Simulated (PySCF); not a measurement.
Species: C6H4ClF.
Atom-mapped SMILES: `[F:1][c:2]1[cH:3][cH:4][c:5]([Cl:6])[cH:7][cH:8]1` (hydrogens: H9 on C3; H10 on C4; H11 on C7; H12 on C8)

The same species was optimised twice, with GFN2-xTB and with PBE0-D3(BJ)/def2-SVP (PySCF), and the same property calculations (PySCF, gas phase) were run on both structures.

```csv
coordinate,GFN2-xTB,PBE0-D3(BJ)/def2-SVP,change
F1–C2 (Å),1.347,1.331,-0.016
C7–C8 (Å),1.383,1.392,+0.009
C3–C4 (Å),1.383,1.392,+0.009
C5–C7 (Å),1.387,1.395,+0.008
C4–C5 (Å),1.387,1.395,+0.008
C2–C3 (Å),1.384,1.390,+0.006
C2–C8 (Å),1.384,1.390,+0.006
C5–Cl6 (Å),1.727,1.732,+0.005
C3–C2–C8 (°),121.9,121.5,-0.4
C4–C5–C7 (°),121.1,120.7,-0.4
C2–C3–C4 (°),118.9,119.2,+0.3
C2–C8–C7 (°),119.0,119.2,+0.2
F1–C2–C8 (°),119.0,119.3,+0.3
C4–C5–Cl6 (°),119.5,119.7,+0.2
F1–C2–C3 (°),119.0,119.2,+0.2
Cl6–C5–C7 (°),119.5,119.6,+0.1
```

Rotational constants: A = 5711, B = 962.7, C = 823.9 MHz (GFN2-xTB) against A = 5669, B = 955.3, C = 817.6 MHz (PBE0-D3(BJ)/def2-SVP). Point groups within 0.08 Å: C2v and C2v.

On the GFN2-xTB structure: HOMO (eV) -7.19 [PBE0/pcSseg-1]; LUMO (eV) -0.89 [PBE0/pcSseg-1]; dipole (D) 0.18 [PBE0/pcSseg-1]; GIAO shielding of F1 (ppm) 289.5 [PBE0/pcSseg-1]; GIAO shielding of C2 (ppm) 15.7 [PBE0/pcSseg-1]; GIAO shielding of C3/C8 (mean) (ppm) 64.4 [PBE0/pcSseg-1]; GIAO shielding of C4/C7 (mean) (ppm) 50.5 [PBE0/pcSseg-1]; GIAO shielding of C5 (ppm) 46.7 [PBE0/pcSseg-1]; GIAO shielding of Cl6 (ppm) 721.1 [PBE0/pcSseg-1].

**Question.** What do these properties become on the PBE0-D3(BJ)/def2-SVP structure?

**Answer.** 
```csv
property,level,on GFN2-xTB,on PBE0-D3(BJ)/def2-SVP,change
HOMO (eV),PBE0/pcSseg-1,-7.19,-7.17,+0.02
LUMO (eV),PBE0/pcSseg-1,-0.89,-0.92,-0.03
dipole (D),PBE0/pcSseg-1,0.18,0.30,+0.12
"energy, GFN2-xTB geometry as zero (kcal/mol)",PBE0/pcSseg-1,0.0,-0.1,-0.1
GIAO shielding of F1 (ppm),PBE0/pcSseg-1,289.5,291.3,+1.8
GIAO shielding of C2 (ppm),PBE0/pcSseg-1,15.7,15.8,+0.1
GIAO shielding of C3/C8 (mean) (ppm),PBE0/pcSseg-1,64.4,62.7,-1.7
GIAO shielding of C4/C7 (mean) (ppm),PBE0/pcSseg-1,50.5,48.2,-2.3
GIAO shielding of C5 (ppm),PBE0/pcSseg-1,46.7,44.6,-2.1
GIAO shielding of Cl6 (ppm),PBE0/pcSseg-1,721.1,716.5,-4.6
```

The heavy atoms differ by 0.009 Å rms after alignment. Among bonds between heavy atoms F1–C2 changes most (-0.016 Å). Changes are differences of the printed values. Neither structure is proved a minimum here.

Wall time of the runs with 12 atoms in the input: PBE0/pcSseg-1 NMR shielding (2 runs), 15 to 32 s each; PBE0-D3(BJ)/def2-SVP geometry optimisation, 33 s. They ran on one thread (processor not recorded). Each time covers all that its run computed.
